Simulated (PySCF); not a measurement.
# Bonding in `C#C[SiH2]N(C)C`

C4H9NSi.
SMILES with atom numbers: `[CH:1]#[C:2][SiH2:3][N:4]([CH3:5])[CH3:6]` (hydrogens: H7 on C1; H8, H9 on Si3; H10, H11, H12 on C5; H13, H14, H15 on C6)

Cartesian coordinates in Å at the GFN2-xTB level; atoms count from 1:
```
atom  x, y, z in Å
C1     3.2200   -0.7229   -0.3504
C2     2.2467   -0.0187   -0.3740
Si3    0.7700    1.0968   -0.4242
N4    -0.5724    0.0941   -0.0303
C5    -0.7094   -1.2392   -0.5591
C6    -1.8385    0.6602    0.3549
H7     4.0692   -1.3444   -0.3242
H8     0.8328    2.1149    0.6284
H9     0.7469    1.7289   -1.7599
H10   -1.3081   -1.2547   -1.4792
H11    0.2737   -1.6503   -0.7745
H12   -1.2056   -1.8788    0.1773
H13   -2.3313    0.0085    1.0829
H14   -2.5125    0.7774   -0.5036
H15   -1.6858    1.6362    0.8082
```

Bond orders from the PBE0/pcSseg-1 density (PySCF). Isolated species at its GFN2-xTB geometry (one conformer only).

(1) How far do the computed orders between heavy atoms stray from the drawn ones?

(2) Give the Mayer order of every bond, beside its length.

(3) Sum the orders of all bonds at each heavy atom with more than one neighbour and set the sums beside the valence in the SMILES.

## Answers

(1) The largest departure is 0.443, at C1–C2 (drawn triple, 2.557). Drawn double or triple, more than 0.30 short of the drawn order: C1–C2 (2.557).

(2) 
| bond | drawn as | length (Å) | Mayer order |
| --- | --- | --- | --- |
| C1–C2 | triple | 1.202 | 2.557 |
| C2–Si3 | single | 1.851 | 0.906 |
| Si3–N4 | single | 1.721 | 1.004 |
| N4–C5 | single | 1.441 | 0.955 |
| N4–C6 | single | 1.439 | 0.965 |
| C1–H7 | single | 1.053 | 1.087 |
| Si3–H8 | single | 1.466 | 0.920 |
| Si3–H9 | single | 1.478 | 0.882 |
| C5–H10 | single | 1.098 | 0.960 |
| C5–H11 | single | 1.087 | 0.959 |
| C5–H12 | single | 1.094 | 0.962 |
| C6–H13 | single | 1.094 | 0.961 |
| C6–H14 | single | 1.098 | 0.959 |
| C6–H15 | single | 1.087 | 0.966 |

(3) C1 3.644 (drawn 4), C2 3.463 (drawn 4), Si3 3.712 (drawn 4), N4 2.924 (drawn 3), C5 3.836 (drawn 4), C6 3.851 (drawn 4). Orders between atoms that aren't bonded are not in these sums.

For a closed shell the Mayer order of atoms A and B is Σ (PS)μν (PS)νμ over the basis functions μ on A and ν on B, with P the density and S the overlap matrix.

Timing: the PBE0/pcSseg-1 NMR shielding run behind this (15 atoms in its input) took 71 s of wall time on one thread of Intel Xeon at 2.5 GHz, with a peak memory of 0.72 GiB. The host was shared with other jobs, which can slow a run.
